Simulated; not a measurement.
Geometry optimisation, RKS PBE0/STO-3G.

Input:

```yaml
crystal:
  periodic: [false, false, false]
  atoms:
    - { symbol: B, position_ang: [0.53147, 2.77485, -0.37343] }
    - { symbol: Si, position_ang: [-0.29006, 1.1737, -0.08105] }
    - { symbol: C, position_ang: [0.50445, -0.50538, 0.03643] }
    - { symbol: Si, position_ang: [2.22315, -0.90325, 0.04572] }
    - { symbol: H, position_ang: [1.02397, 3.78959, -0.11459] }
    - { symbol: H, position_ang: [-1.7516, 0.96687, -0.15006] }
    - { symbol: H, position_ang: [-0.19956, -1.33092, 0.04696] }
    - { symbol: H, position_ang: [2.78614, -2.25145, 0.06451] }
    - { symbol: H, position_ang: [3.28914, 0.09356, 0.04967] }
basis:
  gaussian: { orbitals: STO-3G }
hamiltonian:
  xc: pbe0
relax:
  f_tol: 0.015
  max_steps: 40
output:
  orbitals: {}
```

Run as:

```bash
$ dft run input.yaml --threads 1 --pin off --max-ram 2048MiB --backend cpu --events-out ev --progress --plain --runs-dir out
```

Question: Where does it end, and by what steps?

Answer: The forces met the threshold. Limits of this set-up: minimal basis. After 12 steps the energy has fallen by 0.362 eV; B1 moved furthest, 0.22 Å.

```
step  energy less start (eV)  largest force component (eV/Å)  accepted
   0                  0.0000                           2.724       yes
   1                 -0.3190                           0.868       yes
   2                 -0.3496                           0.148       yes
   3                 -0.2662                           0.596        no
   4                 -0.3465                           0.863        no
   5                 -0.3574                           0.088       yes
   6                 -0.3576                           0.233       yes
   7                 -0.3519                           0.094        no
   8                 -0.3610                           0.137       yes
   9                 -0.3622                           0.043       yes
  10                 -0.3623                           0.037       yes
  11                 -0.3624                           0.017       yes
  12                 -0.3624                           0.002       yes
```

```xyz
9
Properties=species:S:1:pos:R:3
B 0.519 2.674 -0.182
Si -0.254 1.107 -0.108
C 0.559 -0.509 -0.010
Si 2.203 -0.866 0.042
H 1.008 3.728 -0.223
H -1.696 1.084 -0.144
H -0.134 -1.352 0.018
H 2.698 -2.216 0.120
H 3.214 0.159 0.010
```

Run time: 8.2 s on 1 thread of AMD EPYC 9R45 96-Core Processor (Zen 5) (shared host), peak memory 0.14 GiB.
